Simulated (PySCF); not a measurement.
An unknown gives this computed stick spectrum. The calculation used TDDFT PBE0/def2-SVPD, vertical, gas phase, core orbitals frozen in the response in PySCF 2.14.0, density-fitted response routines. Geometries: GFN2-xTB, one conformer each.

```tsv
state	E (eV)	f	main configurations (H = HOMO, L = LUMO)
S1	4.31	0.036	H→L (82%), H-2→L (11%)
S2	5.27	0.020	H-1→L (88%)
S3	5.78	0.062	H-2→L (77%)
S4	6.30	0.051	H→L+1 (92%)
S5	6.46	0.036	H→L+2 (90%)
S6	6.91	0.069	H→L+3 (60%), H-1→L+1 (13%), H-1→L+2 (12%)
S7	6.93	0.058	H-1→L+2 (53%), H→L+3 (20%), H-1→L+4 (10%)
S8	7.10	0.054	H-1→L+1 (32%), H-1→L+3 (31%), H→L+4 (28%)
```

Triplets computed (Tamm–Dancoff): 3.27, 4.28, 4.41 eV.

Problem. Which structure fits? All have the formula C6H8FN.
A. `C/C=C(\C)[C@H](F)C#N`
B. `N#C[C@@H]1CC[C@@H](F)C1`
C. `C=NC(=C)C/C=C\F`

Solution. C. Its S1, at 4.31 eV, is the lowest among the candidates; the nearest of the others has S1 at 6.02 eV. S1 is HOMO→LUMO (82%), HOMO-2→LUMO (11%). Löwdin shares by element: HOMO carbon 55% or more, nitrogen 24% (atoms not listed hold the other 21%); LUMO carbon 52% or more, nitrogen 26% (atoms not listed hold the other 21%). At the same level the other candidates give, for their lowest levels:
- `C/C=C(\C)[C@H](F)C#N`: 6.02 eV (f 0.019); 6.70 eV (f 0.138); 7.13 eV (f 0.147); 7.18 eV (f 0.022); 7.60 eV (f 0.073); T1 4.32 eV; HOMO -7.62, LUMO -0.50 eV
- `N#C[C@@H]1CC[C@@H](F)C1`: 7.79 eV (f 0.000); 8.15 eV (f 0.006); 8.20 eV (f 0.005); 8.67 eV (f 0.006); 8.73 eV (f 0.021); T1 6.46 eV; HOMO -9.37, LUMO 0.25 eV

The values belong to the conformer `[CH2:1]=[N:2][C:3](=[CH2:4])[CH2:5]/[CH:6]=[CH:7]\[F:8]`: C1–N2–C3–C4 50°, N2–C3–C5–C6 -70°, C3–C5–C6–C7 -120°.

Cost: 3 timed runs behind this (TDDFT PBE0/def2-SVPD; inputs of 16 atoms) took 42 to 54 s of wall time each, on one thread of Arm Neoverse V1 (where recorded). Some hosts were shared with other jobs.
